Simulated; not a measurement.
Dispersion coefficients C6 (hartree bohr^6) between ground-configuration atoms and ions, from the Casimir-Polder integral (3/pi) of alpha_A(iw) alpha_B(iw). Method: non-relativistic Kohn-Sham, LDA (Slater exchange, Perdew-Wang correlation), spin-unpolarised, spherical densities, point nucleus; computed with a radial shooting solver on a logarithmic mesh with Libxc functionals. Response by self-consistent Sternheimer equations with the Hartree and adiabatic LDA kernel. For heavy and open-shell atoms this level of theory can miss by tens of per cent.

C6       Lr    Lr+   Lr2+   Lr3+   Lr4+   Lr5+   Lr6+
Lr     3568
Lr+    1974   1119
Lr2+   1104  635.0  365.4
Lr3+  230.3  149.3  95.27  41.30
Lr4+  193.8  126.3  81.15  36.06  31.55
Lr5+  166.9  109.2  70.57  31.95  28.01  24.89
Lr6+  146.2  96.04  62.32  28.64  25.14  22.37  20.12

Static polarisabilities (bohr^3): Lr ([Rn] 5f14 7s2 7p1) 196.6, Lr+ ([Rn] 5f14 7s2) 92.57, Lr2+ ([Rn] 5f14 7s1) 49.58, Lr3+ ([Rn] 5f14) 5.997, Lr4+ ([Rn] 5f13) 4.958, Lr5+ ([Rn] 5f12) 4.215, Lr6+ ([Rn] 5f11) 3.656. The combination rule 2 Ca Cb / ((alpha_b/alpha_a) Ca + (alpha_a/alpha_b) Cb) gives 201.5 for Lr3+-Lr, against 230.3 from the integral.

Timing: 7 timed runs behind this needed 0.91 to 3.8 s of wall time each (median 0.96 s), on one thread (processor not recorded).
